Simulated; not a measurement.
Reaction (atomization): `OC1=C(F)[SiH]1F` → 2 C• + 2 F• + 2 H• + O• + Si•

Calculated with an electronic-structure code (gas phase, PBE0-D4/def2-TZVP geometries, no zero-point term in ΔE). CCSD(T)/CBS adds triple-zeta CCSD(T) − MP2 to the extrapolated MP2 energy (def2 sets, frozen cores). This one scheme is used for every species, atoms too. DFT in def2-TZVPP. No spin–orbit coupling; open shells (•) take unrestricted orbitals. Spin–orbit coupling would lower the free atoms: a little for C, F, O, Si. One conformer a species, not always the lowest.

```tsv
level	ΔE (kJ/mol)	difference from CCSD(T)/CBS
B97M-V	3306.2	22.6
r2SCANh-D4	3272.9	-10.7
PBE-QIDH	3266.8	-16.8
PBE	3416.5	132.9
BLYP	3268.6	-15.0
r2SCAN	3312.2	28.6
r2SCAN0	3206.5	-77.1
CAM-B3LYP	3280.0	-3.6
SCS-MP2/def2-TZVPP	3245.5	-38.1
SCS-MP2/def2-QZVPP	3317.2	33.6
CCSD(T)/CBS	3283.6	0
```

Largest T1 diagnostic among the species: 0.014.

The D4 term adds +26.3 kJ/mol with B3LYP and +13.6 kJ/mol with PBE0; it sums over pairs of atoms, weighted by their polarisabilities, and B3LYP, whose exchange is more repulsive, gets the larger term. In def2-TZVPP, CCSD(T) changes the Hartree–Fock value by +957.7 kJ/mol (the triples alone add +77.8 kJ/mol) and MP2 changes it by +1105.5 kJ/mol; breaking electron pairs costs correlation energy, which Hartree–Fock lacks. At CCSD(T), def2-SVP lies −238.3 kJ/mol from the extrapolated value and def2-TZVPP −109.8 kJ/mol: correlation converges slowly with the basis, and small sets miss more of it in the bonded molecule than in its fragments.

B3LYP here is the variant with VWN-RPA as its local correlation; programs differ in this.

For atomizations the MP2-based limit and the directly extrapolated one differ by several kJ/mol either way, and by 10 to 25 for some Ge, Se and Sn compounds, so smaller differences from it don't rank the levels.

Wall-clock times of runs on species here (8 atoms): PBE0-D4/def2-TZVPP single point, 2.6 s; r2SCANh-D4/def2-TZVPP single point, 4.4 s; B97M-V/def2-TZVPP single point, 6.5 s; MP2/def2-QZVPP single point, 15 s; PBE0-D4/def2-TZVP vibrational analysis, 1.8 min; CCSD(T)/def2-TZVPP single point, 2.2 min. They ran on 4 threads of Arm Neoverse V1. The hosts were shared, so the times are rough. The program was a development build.
